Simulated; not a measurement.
Lr, 103 electrons, occupied as [Rn] 5f12 7s2 7p3 (not the ground configuration).

Method: scalar-relativistic Kohn-Sham, r2SCAN, spin-polarised, spherical densities, finite nucleus; open shells are filled with parallel spins first (spin-orbit coupling, left out, can overturn this in heavy ions); meta-GGA in the generalised Kohn-Sham scheme; Fermi nuclear charge, rms radius 5.95 fm (estimated from 0.836 A^(1/3) + 0.57 fm); computed with a radial shooting solver on a logarithmic mesh with Libxc functionals.

Energy parts (eV):
| part | energy |
|---|---|
| total | -1020294.99 |
| kinetic | 1268454.23 |
| electron-nucleus | -2644092.71 |
| Hartree | 371149.93 |
| exchange-correlation | -15806.45 |

Orbitals (lengths in bohr, moments of r in powers of bohr):
orbital,occ.,eigenvalue (eV),<1/r>
1s up,1,-153929.9,153.0
1s down,1,-153929.9,153.0
2s up,1,-30177.98,36.17
2s down,1,-30177.97,36.17
2p up,3,-23903.95,27.99
2p down,3,-23903.93,27.99
3s up,1,-7918.903,13.15
3s down,1,-7918.376,13.15
3p up,3,-6215.900,10.91
3p down,3,-6215.325,10.91
3d up,5,-4988.221,9.949
3d down,5,-4987.773,9.950
4s up,1,-2170.504,5.761
4s down,1,-2170.252,5.760
4p up,3,-1615.665,4.897
4p down,3,-1615.518,4.896
4d up,5,-1145.434,4.406
4d down,5,-1145.237,4.405
4f up,7,-680.1083,4.059
4f down,7,-679.6679,4.059
5s up,1,-526.6413,2.669
5s down,1,-525.2707,2.673
5p up,3,-348.2048,2.254
5p down,3,-346.3905,2.257
5d up,5,-184.0250,1.909
5d down,5,-181.9710,1.911
6s up,1,-90.5385,1.168
6s down,1,-89.0471,1.161
6p up,3,-45.8405,0.9156
6p down,3,-44.9817,0.9075
5f up,7,-32.5785,1.411
5f down,5,-30.6491,1.406
7s up,1,-11.1841,0.4218
7s down,1,-9.6990,0.4439
7p up,3,-4.4070,0.3093
7p down,0,-1.9135,0.3317

The highest occupied level is 7p up at -4.407 eV. The density falls to 0.001 e/bohr^3 at r = 5.57 bohr. Spin moment in Bohr magnetons: 5. Summed over all electrons, <r^2> = 113.9 bohr^2, which gives a Langevin (diamagnetic) susceptibility term of -90.2 x 10^-6 cm^3/mol.

Timing: the calculation behind this took 0.35 s of wall time on one thread (processor not recorded).
